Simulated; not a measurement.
Born–Oppenheimer molecular dynamics of CH$_{6}$ClNOSi (11 atoms, charge 0, multiplicity 1). It starts at the highest image of a converged band. Of that band: Neighbouring images differ by up to 2.3 eV, so the band resolves the path poorly. A vibrational analysis at the climbing image gives one clearly imaginary mode, 1031i cm⁻¹: a first-order saddle point.

Level of theory: RKS B3LYP-D4/cc-pVDZ.

```yaml
ensemble: NVE (velocity Verlet)
time_step: 0.5 fs
steps_asked: 200
starting_velocities_drawn_for: 100 K
seed: 4597
```

First frame:

```xyz
11
Properties=species:S:1:pos:R:3
N -1.541 -0.076 -0.759
Si 0.184 -0.035 -1.023
C 1.135 0.565 0.520
O 0.793 -1.025 1.654
Cl 0.317 1.926 1.295
H -2.053 0.803 -0.769
H -2.067 -0.786 -1.260
H 0.633 -1.418 -1.347
H 0.646 0.920 -2.090
H 1.649 -0.344 1.386
H 0.369 -0.587 2.414
```

Question: What does the run give?

Answer: The run went to its last step.

| Property | Result |
| --- | --- |
| steps done | 200 |
| time covered | 100 fs |
| mean temperature over the second half | 1345 K |
| spread of the potential energy over the second half | 25.4 meV per atom |
| mean potential energy of the second half above the start | -131.8 meV per atom |

The conserved energy stayed within 1.6 meV per atom of its start (net change 0.042 meV per atom), so the integration is sound. The kinetic energy rose, since the run started high on the potential surface and went downhill. A run of 0.1 ps of so small a system gives no equilibrium averages. The orbitals stay closed-shell, which can raise the energy where a bond breaks towards radicals; this wasn't checked here.

Question: What happens to the structure?

Answer: Between its relaxed ends the band would form O4–H10 and break C3–H10. These pairs go: O4–H10 1.13 → 1.95 Å, C3–H10 1.36 → 1.31 Å. In the last frame they stand as before the step (other bonds may differ from the relaxed reactants and products). These pairs come and go: their bonding changes 8 times, last at 66 of 100 fs, so the outcome isn't settled. Also joined: C3–O4 1.98 → 1.41 Å. It ends as one piece, CH6ClNOSi. Pairs count as bonded within 1.25 times the sum of covalent radii (0.12 Å more for H–H). Another seed would give other details.

Question: How do temperature and energy run in time?

Answer: 
| time (fs) | T (K) | potential energy less start (eV) | conserved less start (meV/atom) |
| --- | --- | --- | --- |
| 0 | 100 | 0.000 | 0.00 |
| 5 | 73 | 0.031 | 0.02 |
| 10 | 117 | -0.019 | 0.04 |
| 15 | 614 | -0.597 | 0.08 |
| 20 | 1514 | -1.647 | -0.21 |
| 25 | 1490 | -1.618 | -0.09 |
| 30 | 1262 | -1.351 | 0.02 |
| 35 | 1582 | -1.726 | -0.13 |
| 40 | 1653 | -1.808 | -0.15 |
| 45 | 1416 | -1.546 | -1.33 |
| 50 | 1263 | -1.354 | -0.05 |
| 55 | 1353 | -1.458 | -0.05 |
| 60 | 1194 | -1.268 | 0.34 |
| 65 | 893 | -0.921 | 0.07 |
| 70 | 1661 | -1.821 | -0.48 |
| 75 | 1564 | -1.705 | -0.18 |
| 80 | 1552 | -1.694 | -0.44 |
| 85 | 1256 | -1.347 | -0.23 |
| 90 | 1248 | -1.336 | -0.10 |
| 95 | 1268 | -1.357 | 0.15 |
| 100 | 1436 | -1.554 | 0.04 |

Time of the run: 5.9 min on 2 threads of Intel(R) Xeon(R) 6975P-C (Granite Rapids), with other jobs on the host, peak memory 0.27 GiB.
